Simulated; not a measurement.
The numbers below are computed, except where a source is named.
Coherent X-ray form factor from a spherical all-electron density. Code: a radial shooting solver on a logarithmic mesh with Libxc functionals. Model: scalar-relativistic Kohn-Sham, PBE, spin-polarised, spherical densities, finite nucleus; Fermi nuclear charge, rms radius of each element as measured or else 0.836 A^(1/3) + 0.57 fm.

| sin(theta)/lambda (1/angstrom) | f0 (electrons) |
|---|---|
| 0.05 | 82.206 |
| 0.1 | 79.983 |
| 0.15 | 76.740 |
| 0.2 | 72.959 |
| 0.25 | 69.039 |
| 0.3 | 65.232 |
| 0.4 | 58.318 |
| 0.5 | 52.357 |
| 0.6 | 47.221 |
| 0.8 | 39.035 |
| 1 | 32.854 |
| 1.25 | 26.773 |
| 1.5 | 22.058 |
| 2 | 16.286 |

The species is in the configuration that NIST lists as its ground one. Which atom or ion scatters so?

Answer. The francium ion Fr4+, [Hg] 6p3. Extrapolating in s^2 from the first two rows gives f0(0) = 82.9, near the electron count 83; among species with that count, the fall with angle is slower the higher Z, and the table is that of Z = 87; from so few rows the species is fixed only to a neighbour or two.

The run behind this needed 0.43 s of wall time on one thread (processor not recorded).
